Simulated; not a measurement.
The samarium ion Sm+, 61 electrons, occupied as [Xe] 4f6 6s1 (the NIST ground configuration). All-electron calculation, scalar-relativistic Kohn-Sham, LDA (Slater exchange, Perdew-Zunger correlation), spin-polarised, spherical densities, point nucleus; open shells are filled with parallel spins first (spin-orbit coupling, left out, can overturn this in heavy ions). Program: a radial shooting solver on a logarithmic mesh with Libxc functionals.

Unscreened Slater integrals over Kohn-Sham orbitals (eV). They are taken over the spin-up orbitals.

| integral | value |
|---|---|
| F0(6s,6s) | 6.4180 |
| F0(6s,4f) | 8.2907 |
| G3(6s,4f) | 0.36586 |
| F0(6s,5p) | 7.9367 |
| G1(6s,5p) | 0.64235 |
| F0(6s,5s) | 8.0697 |
| G0(6s,5s) | 0.34196 |
| F0(4f,4f) | 26.120 |
| F2(4f,4f) | 11.980 |
| F4(4f,4f) | 7.4352 |
| F6(4f,4f) | 5.3268 |
| F0(4f,5p) | 17.520 |
| F2(4f,5p) | 6.3145 |
| G2(4f,5p) | 3.6563 |
| G4(4f,5p) | 2.7396 |
| F0(4f,5s) | 19.744 |
| G3(4f,5s) | 4.1263 |
| F0(5p,5p) | 14.870 |
| F2(5p,5p) | 7.9671 |
| F0(5p,5s) | 15.982 |
| G1(5p,5s) | 10.619 |
| F0(5s,5s) | 17.454 |

Derived for the open shells (J is the average intra-shell exchange parameter used in DFT+U). 4f: F4/F2 = 0.621, F6/F2 = 0.445, J = (286 F2 + 195 F4 + 250 F6)/6435 = 0.9647 eV.

Cost: the run behind this took 0.44 s of wall time on one thread (processor not recorded).
